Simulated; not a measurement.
Ionisation ladder of ytterbium, from Yb I to Yb XXII. Each ion is in the ground configuration listed by NIST, and IE = E(next ion) - E(this ion). Calculated with a radial shooting solver on a logarithmic mesh with Libxc functionals: Dirac Kohn-Sham, PBE, spin-unpolarised, spherical densities, point nucleus; open shells are shared between the two j in proportion to 2j + 1.

[
 {"species": "Yb I", "configuration": "[Xe] 4f14 6s2", "IE, Delta-SCF (eV)": "6.538", "-e(HOMO) (eV)": "2.443", "HOMO": "4f7/2", "IE, NIST (eV)": "6.254", "kind": "exp.", "error (eV)": "+0.283"},
 {"species": "Yb II", "configuration": "[Xe] 4f14 6s1", "IE, Delta-SCF (eV)": "12.248", "-e(HOMO) (eV)": "9.155", "HOMO": "4f7/2", "IE, NIST (eV)": "12.179", "kind": "exp.", "error (eV)": "+0.069"},
 {"species": "Yb III", "configuration": "[Xe] 4f14", "IE, Delta-SCF (eV)": "26.489", "-e(HOMO) (eV)": "17.032", "HOMO": "4f7/2", "IE, NIST (eV)": "25.05", "kind": "semi-emp.", "error (eV)": "+1.436"},
 {"species": "Yb IV", "configuration": "[Xe] 4f13", "IE, Delta-SCF (eV)": "46.275", "-e(HOMO) (eV)": "35.318", "HOMO": "4f7/2", "IE, NIST (eV)": "43.61", "kind": "semi-emp.", "error (eV)": "+2.665"},
 {"species": "Yb V", "configuration": "[Xe] 4f12", "IE, Delta-SCF (eV)": "81.801", "-e(HOMO) (eV)": "56.416", "HOMO": "4f7/2", "IE, NIST (eV)": "-", "kind": "", "error (eV)": "-"},
 {"species": "Yb VI", "configuration": "[Kr] 4d10 4f12 5s2 5p5", "IE, Delta-SCF (eV)": "98.000", "-e(HOMO) (eV)": "73.988", "HOMO": "4f7/2", "IE, NIST (eV)": "99", "kind": "theory", "error (eV)": "-1.000"},
 {"species": "Yb VII", "configuration": "[Kr] 4d10 4f12 5s2 5p4", "IE, Delta-SCF (eV)": "114.72", "-e(HOMO) (eV)": "92.336", "HOMO": "4f7/2", "IE, NIST (eV)": "117", "kind": "theory", "error (eV)": "-2.3"},
 {"species": "Yb VIII", "configuration": "[Kr] 4d10 4f12 5s2 5p3", "IE, Delta-SCF (eV)": "131.92", "-e(HOMO) (eV)": "111.40", "HOMO": "4f7/2", "IE, NIST (eV)": "135", "kind": "theory", "error (eV)": "-3.1"},
 {"species": "Yb IX", "configuration": "[Kr] 4d10 4f12 5s2 5p2", "IE, Delta-SCF (eV)": "149.55", "-e(HOMO) (eV)": "131.14", "HOMO": "4f7/2", "IE, NIST (eV)": "163", "kind": "theory", "error (eV)": "-13.4"},
 {"species": "Yb X", "configuration": "[Kr] 4d10 4f12 5s2 5p1", "IE, Delta-SCF (eV)": "167.58", "-e(HOMO) (eV)": "151.51", "HOMO": "4f7/2", "IE, NIST (eV)": "182", "kind": "theory", "error (eV)": "-14.4"},
 {"species": "Yb XI", "configuration": "[Kr] 4d10 4f12 5s2", "IE, Delta-SCF (eV)": "187.71", "-e(HOMO) (eV)": "172.48", "HOMO": "4f7/2", "IE, NIST (eV)": "209", "kind": "theory", "error (eV)": "-21.3"},
 {"species": "Yb XII", "configuration": "[Kr] 4d10 4f11 5s2", "IE, Delta-SCF (eV)": "217.91", "-e(HOMO) (eV)": "201.82", "HOMO": "4f7/2", "IE, NIST (eV)": "244", "kind": "theory", "error (eV)": "-26.1"},
 {"species": "Yb XIII", "configuration": "[Kr] 4d10 4f10 5s2", "IE, Delta-SCF (eV)": "268.58", "-e(HOMO) (eV)": "232.79", "HOMO": "4f7/2", "IE, NIST (eV)": "279", "kind": "theory", "error (eV)": "-10.4"},
 {"species": "Yb XIV", "configuration": "[Kr] 4d10 4f10 5s1", "IE, Delta-SCF (eV)": "290.10", "-e(HOMO) (eV)": "257.37", "HOMO": "4f7/2", "IE, NIST (eV)": "301", "kind": "theory", "error (eV)": "-10.9"},
 {"species": "Yb XV", "configuration": "[Kr] 4d10 4f10", "IE, Delta-SCF (eV)": "300.16", "-e(HOMO) (eV)": "282.45", "HOMO": "4f7/2", "IE, NIST (eV)": "324", "kind": "theory", "error (eV)": "-23.8"},
 {"species": "Yb XVI", "configuration": "[Kr] 4d10 4f9", "IE, Delta-SCF (eV)": "334.97", "-e(HOMO) (eV)": "316.51", "HOMO": "4f7/2", "IE, NIST (eV)": "360", "kind": "theory", "error (eV)": "-25.0"},
 {"species": "Yb XVII", "configuration": "[Kr] 4d10 4f8", "IE, Delta-SCF (eV)": "371.17", "-e(HOMO) (eV)": "351.99", "HOMO": "4f7/2", "IE, NIST (eV)": "396", "kind": "theory", "error (eV)": "-24.8"},
 {"species": "Yb XVIII", "configuration": "[Kr] 4d10 4f7", "IE, Delta-SCF (eV)": "408.71", "-e(HOMO) (eV)": "388.83", "HOMO": "4f7/2", "IE, NIST (eV)": "431", "kind": "theory", "error (eV)": "-22.3"},
 {"species": "Yb XIX", "configuration": "[Kr] 4d10 4f6", "IE, Delta-SCF (eV)": "447.56", "-e(HOMO) (eV)": "426.98", "HOMO": "4f7/2", "IE, NIST (eV)": "469", "kind": "theory", "error (eV)": "-21.4"},
 {"species": "Yb XX", "configuration": "[Kr] 4d10 4f5", "IE, Delta-SCF (eV)": "487.66", "-e(HOMO) (eV)": "466.42", "HOMO": "4f7/2", "IE, NIST (eV)": "505", "kind": "theory", "error (eV)": "-17.3"},
 {"species": "Yb XXI", "configuration": "[Kr] 4d10 4f4", "IE, Delta-SCF (eV)": "529.00", "-e(HOMO) (eV)": "507.10", "HOMO": "4f7/2", "IE, NIST (eV)": "540", "kind": "theory", "error (eV)": "-11.0"},
 {"species": "Yb XXII", "configuration": "[Kr] 4d10 4f3", "IE, Delta-SCF (eV)": "571.54", "-e(HOMO) (eV)": "549.00", "HOMO": "4f7/2", "IE, NIST (eV)": "580", "kind": "theory", "error (eV)": "-8.5"}
]

Reference values: NIST Atomic Spectra Database (exp. = measured, semi-emp. = semi-empirical, theory = theoretical value adopted there). Errors are taken from the NIST values before rounding. The ionisation energy per charge of the ion left behind rises most, in proportion, at Yb III ([Xe] 4f14), from 6.124 to 8.830 eV. Against the entries that are not theoretical the mean signed error is +4.2 % and the largest +6.1 %. Spin polarisation and multiplet splitting are left out, so open shells lie too high by an amount that depends on their filling. Sharing an open shell by 2j + 1 raises it above the true ground level by a part of the spin-orbit splitting, which enters the differences from NIST.

Beside tabulated values, note that spin-unpolarised runs miss the spin-polarisation part of the exchange energy of open shells. No tabulated value is given for the 4+ ions of Nd, Pm and Eu to Yb, where it belongs to another shell than the one emptied here.

Cost: 23 timed runs behind this took 0.15 to 4.6 s of wall time each (median 0.18 s), on one thread (processor not recorded).
